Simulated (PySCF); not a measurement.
These are ωB97X-D3(BJ)/def2-TZVP // B3LYP-D3(BJ)/def2-SVP run with PySCF 2.14.0 values and carry that method's errors. All species are isolated molecules in the gas phase. One relaxed conformer stands for a flexible species; it need not be the lowest. Excitations are Tamm–Dancoff values on a coarser integration grid. The basis has no diffuse functions, so Rydberg states are missing or too high.

Reference species (SMILES): `C=Cc1cc(S)ccc1[SiH3]` (C–C–C–C torsion -23°, C–C–S–H torsion 2°) (neutral, multiplicity 1).

```json
{
  "T1 excitation (TDA)": "3.34 eV",
  "HOMO–LUMO gap": "9.11 eV",
  "S1 oscillator strength": "0.022",
  "brightest of the four lowest singlets (TDA)": "5.89 eV"
}
```

After one change: the T1 excitation (TDA) falls by 0.20 eV; the HOMO–LUMO gap falls by 0.26 eV; the S1 oscillator strength increases by 0.171; the brightest of the four lowest singlets (TDA) rises by 0.56 eV.

Task: Which change was made? The new species is one of these.
A. `C=Cc1ccc(S)c([SiH3])c1` (C–C–C–C torsion 0°, C–C–S–H torsion -24°)
B. `C=C(S)c1ccc([SiH3])cc1` (C–C–S–H torsion -11°, S–C–C–C torsion -38°)
C. `C=Cc1ccc([SiH3])c(S)c1` (C–C–C–C torsion 1°, C–C–S–H torsion -147°)
D. `C=C([SiH3])c1ccc(S)cc1` (Si–C–C–C torsion -148°, C–C–S–H torsion -2°)

Result: A, `C=Cc1ccc(S)c([SiH3])c1` (C–C–C–C torsion 0°, C–C–S–H torsion -24°)
